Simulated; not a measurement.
A set of 12 reactions (redistribution), with CCSD(T)/CBS values in kJ/mol:

```csv
reaction,ΔE
`[GeH3][SiH2][SiH2][SiH2][GeH3]` + `[SiH3][SiH2][SiH2][GeH3]` → `[SiH3][SiH2][GeH3]` + `[SiH3][SiH2][SiH2][GeH2][SiH2][GeH3]`,-15.7
`CC[Si]O[SiH3]` + `C=C[SiH](N)Cl` → `CC[SiH]` + `C=C[Si](N)(Cl)O[SiH3]`,23.7
`C=C[SiH](Cl)Cl` + `[SiH3]C1N[SiH2]1` → `C=C[SiH2]Cl` + `[SiH3][C@@H]1N[Si@H]1Cl`,4.1
`CB([SiH3])BS` + `BOCO` → `CB(O)[SiH3]` + `BOCBS`,-197.7
`F[SiH2]N[SiH2]Cl` + `B[SiH](F)C=C` → `B[SiH2]Cl` + `C=C[SiH](F)N[SiH2]F`,-17.1
`[SH][Sn]([SH])([Cl])[Cl]` + `C[N](C)[AlH][Cl]` → `[SH][Sn]([Cl])([Cl])[Cl]` + `C[N](C)[AlH][SH]`,38.1
`[SiH3][O][AlH][Br]` + `[F][Al]([F])[Br]` → `[Br][AlH][Br]` + `[F][Al]([F])[O][SiH3]`,-1.5
`O[SiH2]/C=C\[SiH](O)O` + `O[SiH2][Si](F)(Cl)Cl` → `O[SiH](O)[Si](F)(Cl)Cl` + `O[SiH2]/C=C\[SiH2]O`,6.8
`B/C([SiH3])=C\Cl` + `CCBSC` → `CCBS[SiH3]` + `B/C(C)=C/Cl`,-77.6
`[SiH2]` + `C[O][Mg][OH]` → `O[SiH]` + `C[O][MgH]`,-20.2
`[OH][Sn]([F])([Cl])[Br]` + `[NH2][Ge][Cl]` → `[OH][Sn]([Cl])([Cl])[Br]` + `[NH2][Ge][F]`,-23.7
H₂Te + `CB(N)[SiH2]C#N` → `CB(N)[TeH]` + `N#C[SiH3]`,-60.0
```

Calculated with an electronic-structure code (gas phase, PBE0-D4/def2-TZVP geometries, no zero-point term in ΔE). CCSD(T)/CBS adds triple-zeta CCSD(T) − MP2 to the extrapolated MP2 energy (def2 sets, frozen cores). This one scheme is used for every species. Double bonds are as drawn, so ΔE can hold a change between cis and trans. DFT in def2-TZVPP. B3LYP here is the variant with VWN-RPA as its local correlation; programs differ in this. Elements past krypton have def2 core potentials. For Br, Ge, Mg, Sn, Te outer-core shells are correlated without core-valence functions, which leaves a few kJ/mol of doubt a bond. Scalar relativity is left out up to krypton. Each species was taken in one conformer, which may not be the lowest.

(1) Give the mean, mean absolute and largest difference (level minus CCSD(T)/CBS, kJ/mol) for: PBE-D4, r2SCAN-D4, ωB97X-V, PBE, PBE0, B3LYP, HF/def2-TZVPP, MP2/def2-TZVPP, SCS-MP2/def2-TZVPP, CCSD/def2-TZVPP, HF/def2-QZVPP, SCS-MP2/def2-QZVPP, MP2/CBS(def2), CCSD/CBS(def2). (Best estimate.)

The largest T1 diagnostic in the set is 0.016, for `O[SiH]` (customary mark 0.02).

CCSD(T)/CBS is a level of theory with its own doubt, and the functionals carry their triple-zeta basis error, so these figures describe this set and don't rank the functionals.

Answers

(1) The program gave:
```
             level  mean  mean absolute  largest
            PBE-D4   2.3            5.8    -16.8
         r2SCAN-D4   0.9            2.9     -9.9
           ωB97X-V   0.5            2.9     -9.9
               PBE   2.5            5.8    -16.0
              PBE0   1.2            3.7    -10.9
             B3LYP   1.0            3.2     10.3
     HF/def2-TZVPP  -1.8            3.4    -10.7
    MP2/def2-TZVPP  -1.6            2.6     -7.2
SCS-MP2/def2-TZVPP  -1.1            1.6     -3.7
   CCSD/def2-TZVPP  -0.3            1.5      5.3
     HF/def2-QZVPP  -1.7            3.4    -10.2
SCS-MP2/def2-QZVPP  -0.9            1.8     -6.3
     MP2/CBS(def2)  -1.4            3.4    -12.2
    CCSD/CBS(def2)  -0.1            1.0      3.7
```

Wall times of runs on species here (3 to 20 atoms): PBE-D4/def2-TZVPP single point (48 runs), 0.3 to 17 s each on 2 to 8 threads, plus one NVIDIA H100 GPU for 8 of the runs; r2SCAN-D4/def2-TZVPP single point (48 runs), 0.55 to 30 s each on 2 to 8 threads, plus one NVIDIA H100 GPU for 8 of the runs; CCSD(T)/def2-QZVPP single point (5 runs), 2.1 to 58 s each on 2 to 4 threads, plus one NVIDIA H100 GPU for one of the runs; MP2/def2-QZVPP single point (43 runs), 5 to 52 s each on 2 to 8 threads, plus one NVIDIA H100 GPU for 8 of the runs; PBE0-D4/def2-TZVP relaxation (48 runs), 1.3 s to 3.7 min each on 2 to 8 threads, plus one NVIDIA H100 GPU for 8 of the runs; PBE0-D4/def2-TZVP vibrational analysis (32 runs), 0.9 s to 3.4 min each on 2 to 8 threads. They ran on various AMD EPYC, Arm Neoverse and Intel Xeon processors (where recorded). Some hosts and some GPUs were shared, so the times are rough. The program was a development build.
